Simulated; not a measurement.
Program: an electronic-structure code. Geometries: PBE0-D4/def2-TZVP. ΔE: electronic, gas phase. CBS: MP2 limit from def2 TZ/QZ plus the TZ coupled-cluster correction, frozen cores. This one scheme is used for every species. Functionals use def2-TZVPP. One conformer a species, not always the lowest. Close contacts that the SMILES don't draw, and that count in the energies: H···Al 2.01 Å in `B[CH](B)[AlH2]`.

`B[CH](B)[AlH2]` + `NBO` → `OB[NH][AlH2]` + `BCB`  (ligand exchange at the Al–C bond)

| level | ΔE (kJ/mol) |
| --- | --- |
| PBE-D4 | 11.7 |
| r2SCAN0 | -1.0 |
| CCSD(T)/def2-SVP | -12.8 |
| MP2/CBS(def2) | -6.4 |

(1) What does CCSD(T)/CBS give? (Estimate.)

Largest T1 diagnostic among the species: 0.014.

Answers

(1) The calculation gave: -8.0 kJ/mol. The listed levels differ from it by 19.7, 7.0, -4.8, 1.6 kJ/mol.

In def2-TZVPP, CCSD(T) changes the Hartree–Fock value by +40.9 kJ/mol (the triples alone add +6.7 kJ/mol) and MP2 changes it by +42.4 kJ/mol. The D4 term adds +3.2 kJ/mol with B3LYP and +1.6 kJ/mol with PBE0; it sums over pairs of atoms, weighted by their polarisabilities, and B3LYP, whose exchange is more repulsive, gets the larger term. From BLYP to BHLYP (50 % exact exchange), in def2-TZVPP and without D4, ΔE moves by −9.5 kJ/mol.

B3LYP here is the variant with VWN-RPA as its local correlation; programs differ in this.

CCSD(T)/CBS has its own doubt, a few kJ/mol and more with outer-core shells, so smaller differences from it don't rank the levels.

Wall times of runs on species here (7 to 11 atoms): CCSD(T)/def2-SVP single point (4 runs), 1.1 to 3.6 s each; PBE0-D4/def2-TZVPP single point (4 runs), 1.8 to 3.9 s each; PBE0-D4/def2-TZVP relaxation (4 runs), 13 to 44 s each; PBE0-D4/def2-TZVP vibrational analysis (4 runs), 60 s to 3 min each. They ran on 2 threads of Arm Neoverse V1 or Arm Neoverse V2 (where recorded). Some hosts were shared, and the program was a development build.
